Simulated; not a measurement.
The numbers below are computed, except where a source is named.
Species: the palladium ion Pd3+. Configuration: [Kr] 4d7 (the NIST ground configuration). Code: a radial shooting solver on a logarithmic mesh with Libxc functionals. Model: Dirac Kohn-Sham, PBE, spin-unpolarised, spherical densities, finite nucleus; open shells fill j = l - 1/2 first; Fermi nuclear charge, rms radius 4.5318 fm.

Normalised radial functions P(r) = r R(r) (large component), r in bohr:

r          3d3/2    4d3/2
0.001926  0.0000   0.0000
0.002225  0.0001   0.0000
0.002569  0.0001   0.0000
0.002967  0.0001   0.0000
0.003427  0.0002   0.0001
0.003926  0.0002   0.0001
0.004534  0.0003   0.0001
0.005236  0.0005   0.0002
0.006047  0.0007   0.0002
0.006984  0.0010   0.0004
0.008066  0.0015   0.0005
0.009241  0.0022   0.0008
0.01067   0.0032   0.0011
0.01232   0.0047   0.0017
0.01423   0.0069   0.0024
0.01644   0.0101   0.0036
0.01898   0.0148   0.0052
0.02175   0.0211   0.0074
0.02512   0.0306   0.0107
0.02901   0.0440   0.0154
0.0335    0.0629   0.0220
0.03869   0.0891   0.0311
0.04433   0.1228   0.0429
0.05119   0.1706   0.0595
0.05912   0.2339   0.0814
0.06828   0.3162   0.1097
0.07885   0.4203   0.1453
0.09107   0.5484   0.1886
0.1043    0.6915   0.2362
0.1205    0.8640   0.2922
0.1392    1.0516   0.3505
0.1607    1.2431   0.4059
0.1856    1.4230   0.4507
0.2143    1.5721   0.4755
0.2456    1.6664   0.4713
0.2836    1.6997   0.4282
0.3275    1.6534   0.3389
0.3783    1.5269   0.2015
0.4369    1.3318   0.0212
0.5005    1.1045  -0.1771
0.578     0.8467  -0.3982
0.6675    0.6013  -0.6076
0.7709    0.3924  -0.7812
0.8903    0.2327  -0.8974
1.028     0.1238  -0.9444
1.178     0.0611  -0.9251
1.361     0.0253  -0.8472
1.571     0.0090  -0.7272
1.815     0.0027  -0.5847
2.096     0.0007  -0.4388
2.42      0.0001  -0.3056
2.773     0.0000  -0.2010
3.202     0.0000  -0.1172
3.698     0.0000  -0.0608
4.271     0.0000  -0.0276
4.933     0.0000  -0.0107
5.697     0.0000  -0.0035
6.526     0.0000  -0.0010
7.537     0.0000  -0.0002
8.705     0.0000  0.0000

3d3/2: eigenvalue -370.19 eV, 0 radial nodes, <r> = 0.356 bohr, 90 % of the charge inside 0.564 bohr. 4d3/2: eigenvalue -41.915 eV, 1 radial node at r = 0.444 bohr, <r> = 1.30 bohr, 90 % of the charge inside 2.01 bohr.

The run behind this took 0.13 s of wall time on one thread (processor not recorded).
